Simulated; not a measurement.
Program: an electronic-structure code.

Input:

```yaml
crystal:
  periodic: [false, false, false]
  atoms:
    - { symbol: Sn, position_ang: [0.363266, 0.046283, -0.132063] }
    - { symbol: H, position_ang: [0.466057, -0.058005, 1.567158] }
    - { symbol: H, position_ang: [1.96772, -0.000846, -0.740156] }
    - { symbol: H, position_ang: [-0.347381, 1.507812, -0.626251] }
    - { symbol: H, position_ang: [-0.458889, -1.304447, -0.768942] }
    - { symbol: O, position_ang: [-2.534506, 0.010744, 1.033729] }
    - { symbol: H, position_ang: [-2.899164, -0.847886, 0.826558] }
    - { symbol: H, position_ang: [-2.453801, 0.016644, 1.985866] }
basis:
  gaussian: { orbitals: def2-SVP }
hamiltonian:
  xc: { name: BHLYP }
neb:
  order_check: false
  images: 9
  f_tol: 0.05
  max_iterations: 8
  max_displacement: 0.5
  optimiser: lbfgs
  final_atoms:
    - { symbol: Sn, position_ang: [-0.12197787, -0.10172798, -0.89730027] }
    - { symbol: H, position_ang: [-1.50712428, 0.38279382, 3.67537451] }
    - { symbol: H, position_ang: [1.46712217, -0.34915705, -0.35541845] }
    - { symbol: H, position_ang: [-0.419883, 1.51944394, -1.34067765] }
    - { symbol: H, position_ang: [-0.55624922, -1.17013147, -2.15675746] }
    - { symbol: O, position_ang: [-1.22184109, -0.53672582, 0.69578575] }
    - { symbol: H, position_ang: [-2.16588691, -0.51964168, 0.55422642] }
    - { symbol: H, position_ang: [-1.37085779, 0.14544524, 2.97066616] }
  initial_path:
    images:
      - { positions_ang: [[0.363266, 0.046283, -0.132063], [0.466057, -0.058005, 1.567158], [1.96772, -0.000846, -0.740156], [-0.347381, 1.507812, -0.626251], [-0.458889, -1.304447, -0.768942], [-2.534506, 0.010744, 1.033729], [-2.899164, -0.847886, 0.826558], [-2.453801, 0.016644, 1.985866]] }
      - { positions_ang: [[0.29071807, 0.03759049, -0.10533757], [0.37197409, -0.04503219, 1.67203731], [1.9027073, 0.00125791, -0.70692768], [-0.44280485, 1.4897495, -0.61750081], [-0.52925428, -1.32796994, -0.73054977], [-2.45676634, 0.00735046, 0.96881707], [-2.85663278, -0.80624234, 0.68881185], [-2.17663921, 0.01359512, 1.97654858]] }
      - { positions_ang: [[0.21817014, 0.02889798, -0.07861213], [0.27789119, -0.03205938, 1.77691663], [1.83769459, 0.00336182, -0.67369936], [-0.5382287, 1.47168699, -0.60875063], [-0.59961955, -1.35149288, -0.69215753], [-2.37902669, 0.00395691, 0.90390515], [-2.81410156, -0.76459868, 0.55106571], [-1.89947742, 0.01054623, 1.96723117]] }
      - { positions_ang: [[0.14562221, 0.02020548, -0.0518867], [0.18380828, -0.01908657, 1.88179594], [1.77268189, 0.00546573, -0.64047104], [-0.63365255, 1.45362449, -0.60000044], [-0.66998483, -1.37501582, -0.6537653], [-2.30128703, 0.00056337, 0.83899322], [-2.77157035, -0.72295502, 0.41331956], [-1.62231562, 0.00749735, 1.95791375]] }
      - { positions_ang: [[0.07307428, 0.01151297, -0.02516126], [0.08972537, -0.00611376, 1.98667525], [1.70766918, 0.00756964, -0.60724273], [-0.7290764, 1.43556198, -0.59125025], [-0.74035011, -1.39853876, -0.61537307], [-2.22354737, -0.00283017, 0.7740813], [-2.72903913, -0.68131136, 0.27557342], [-1.34515383, 0.00444846, 1.94859634]] }
      - { positions_ang: [[0.00052635, 0.00282046, 0.00156417], [-0.00435753, 0.00685905, 2.09155456], [1.64265648, 0.00967355, -0.57401441], [-0.82450025, 1.41749948, -0.58250006], [-0.81071539, -1.4220617, -0.57698083], [-2.14580771, -0.00622371, 0.70916937], [-2.68650791, -0.6396677, 0.13782727], [-1.06799204, 0.00139958, 1.93927892]] }
      - { positions_ang: [[-0.02397449, -0.01808923, -0.17820872], [-0.30491088, 0.082046, 2.40831855], [1.60754961, -0.06209257, -0.53029522], [-0.7435768, 1.43788837, -0.73413558], [-0.75982215, -1.37167565, -0.89293616], [-1.96101439, -0.11232413, 0.70649265], [-2.58238371, -0.6156625, 0.2211071], [-1.12856519, 0.03020871, 2.14555637]] }
      - { positions_ang: [[-0.04847534, -0.03899892, -0.35798161], [-0.60546423, 0.15723296, 2.72508254], [1.57244275, -0.13385869, -0.48657602], [-0.66265335, 1.45827726, -0.8857711], [-0.70892892, -1.32128961, -1.20889148], [-1.77622106, -0.21842456, 0.70381592], [-2.47825951, -0.59165729, 0.30438693], [-1.18913834, 0.05901784, 2.35183382]] }
      - { positions_ang: [[-0.07297618, -0.0599086, -0.53775449], [-0.90601758, 0.23241991, 3.04184653], [1.53733589, -0.20562481, -0.44285683], [-0.5817299, 1.47866615, -1.03740662], [-0.65803569, -1.27090356, -1.52484681], [-1.59142774, -0.32452498, 0.7011392], [-2.37413531, -0.56765209, 0.38766676], [-1.24971149, 0.08782697, 2.55811126]] }
      - { positions_ang: [[-0.09747703, -0.08081829, -0.71752738], [-1.20657093, 0.30760687, 3.35861052], [1.50222903, -0.27739093, -0.39913764], [-0.50080645, 1.49905505, -1.18904213], [-0.60714246, -1.22051752, -1.84080213], [-1.40663442, -0.4306254, 0.69846247], [-2.27001111, -0.54364688, 0.47094659], [-1.31028464, 0.11663611, 2.76438871]] }
      - { positions_ang: [[-0.12197787, -0.10172798, -0.89730027], [-1.50712428, 0.38279382, 3.67537451], [1.46712217, -0.34915705, -0.35541845], [-0.419883, 1.51944394, -1.34067765], [-0.55624922, -1.17013147, -2.15675746], [-1.22184109, -0.53672582, 0.69578575], [-2.16588691, -0.51964168, 0.55422642], [-1.37085779, 0.14544524, 2.97066616]] }
  n_images: 5
```

Command:

```bash
$ dft run input.yaml --threads 1 --pin off --max-ram 2048MiB --backend cpu --events-out ev --progress --plain --runs-dir out
```

Problem. What does the program answer?

Solution. The program refused the input.

```
Error: YAML parse error: error: line 45 column 3: unknown field `n_images`, expected one of images, spring, climbing, order_check, relax_end_points, f_tol, exx_force_gate, max_iterations, max_displacement, density_extrapolation, optimiser, initial_path, freeze_fraction, magnetization_jump, magnetization_bend, levels_near_fermi, parallel_images, constraints, final_atoms
  --> <input>:45:3
   |
43 |       - { positions_ang: [[-0.09747703, -0.08081829, -0.71752738], …
44 |       - { positions_ang: [[-0.12197787, -0.10172798, -0.89730027], …
45 |   n_images: 5
   |   ^ unknown field `n_images`, expected one of images, spring, climbing, order_check, relax_end_points, f_tol, exx_force_gate, max_iterations, max_displacement, density_extrapolation, optimiser, initial_path, freeze_fraction, magnetization_jump, magnetization_bend, levels_near_fermi, parallel_images, constraints, final_atoms
```

Run time: the BHLYP/def2-SVP path search behind this (8 atoms in its input) lasted 0.02 s of wall time on one thread of Arm Neoverse V2. The host was shared with other jobs. The program was a development build.
